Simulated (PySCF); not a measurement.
Geometries of 2 isomers of C4H8BrN, from PBE0-D3(BJ)/def2-SVP geometry optimisation, gas phase (PySCF 2.14.0). One conformer each, no zero-point energy, no frequencies.

**Question.** Which is lower in electronic energy at this level?
A.
```xyz
14
angstrom
C     -2.456   -0.680    0.899
C     -1.781    0.460    0.211
C     -2.375    1.595   -0.175
Br    -4.204    1.984    0.044
C     -0.304    0.302   -0.057
N      0.424    0.108    1.182
H     -2.589   -1.521    0.198
H     -1.813   -1.035    1.718
H     -3.443   -0.402    1.291
H     -1.833    2.402   -0.672
H      0.045    1.154   -0.676
H     -0.166   -0.605   -0.673
H      0.429    0.968    1.727
H      1.394   -0.136    0.999
```
B.
```xyz
14
angstrom
C      1.831    0.864   -0.457
C      0.736    0.101   -0.319
Br     0.941   -1.794   -0.520
N     -0.524    0.508    0.051
C     -1.688    0.010   -0.645
C     -0.648    1.853    0.554
H      1.762    1.952   -0.408
H      2.809    0.414   -0.614
H     -1.562   -1.056   -0.875
H     -1.874    0.550   -1.594
H     -2.574    0.122   -0.003
H     -0.586    2.623   -0.242
H      0.145    2.052    1.289
H     -1.623    1.960    1.053
```

**Answer.** A. That is `C/C(=C\Br)CN`, 7.1 kcal/mol below the other.

| SMILES | atoms numbered as above | E (Eh) | relative (kcal/mol) | relative (kJ/mol) | dipole (D) |
| --- | --- | --- | --- | --- | --- |
| C/C(=C\Br)CN | [CH3:1]/[C:2](=[CH:3]\[Br:4])[CH2:5][NH2:6] | -2785.11912 | 0.0 | 0.0 | 2.54 |
| C=C(Br)N(C)C | [CH2:1]=[C:2]([Br:3])[N:4]([CH3:5])[CH3:6] | -2785.10782 | 7.1 | 29.7 | 2.29 |

As drawn, the lower has an N–H bond, which the higher lacks.

Of two timed runs behind this (PBE0-D3(BJ)/def2-SVP geometry optimisation; inputs of 14 atoms), the shorter took 49 s of wall time and the longer 67 s, on one thread of Arm Neoverse V2 or Intel Xeon 6975P-C. The hosts were shared, so the times are rough.
